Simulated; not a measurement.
Harmonic frequencies (cm⁻¹) at PBE0-D4/def2-TZVP from the program: 23, 65, 92, 181, 241, 401, 405, 418, 515, 568, 729, 829, 850, 874, 933, 1944, 2199, 2212.

Each molecule was computed in one conformer, which needn't be the lowest.

(1) Which molecule is it?
A. `F[SiH2][Al]1[O][GaH]1`
B. `C=C(O)C#N`
C. `BC=C=C=S`
D. `SB1N[SiH2]1`

Answers

(1) A.

Wall-clock times of runs on species here: PBE0-D4/def2-TZVP vibrational analysis (4 runs), 73 s to 1.9 min each. They ran on 2 to 4 threads of various Arm Neoverse and Intel Xeon processors. Shared hosts; development build.
